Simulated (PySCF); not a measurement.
# A survey of 19F NMR shifts

No relativistic terms, no solvent, one conformer, equivalent nuclei averaged. Shielding tensors at PBE0/pcSseg-1 (GIAO); structure optimised with GFN2-xTB; PySCF 2.14.0 with density-fitted response routines.

Shieldings were converted by a linear fit to measured shifts: 19F (scatter 6.0 ppm rms, 7.0 ppm with the 5 outliers that the fit left out vs CFCl3, solution or neat liquid, with a term for F on sp3 carbon). Occasional misses reach two or three times the rms, and more in compound classes unlike the fitted ones.

Task: Give the 19F shifts of `C=C(CF)S[SiH3]`.

Result: 
```json
{"compound": "C=C(CF)S[SiH3]", "environment": "fluorine on an sp3 carbon", "δ (ppm)": "-216.6"}
```

Task: Order these by 19F shift, lowest first.
A. CS(=O)(=O)C[C@H](F)C#N
B. FCC[SiH2][SiH3]
C. FC(F)C1[SiH2]C[SiH2]1
D. FC1(F)C=C(O[SiH3])O1
E. C[SiH2]S/C=C/F
F. C=C1O[SiH2]C(F)(F)O1

Result: B (-209.3 ppm, fluorine on an sp3 carbon), A (-191.3 ppm, fluorine on an sp3 carbon), E (-117.0 ppm, vinylic fluorine), C (-103.6 ppm, fluorine of a CF2 group), D (-92.7 ppm, fluorine of a CF2 group), F (-71.0 ppm, fluorine of a CF2 group).

Time and hardware: 7 timed runs behind this (PBE0/pcSseg-1 NMR shielding; inputs of 12 to 15 atoms) took 12 to 80 s of wall time each (median 31 s), on one thread of various Arm Neoverse and Intel Xeon processors (where recorded). Some hosts were shared with other jobs, which can slow a run.
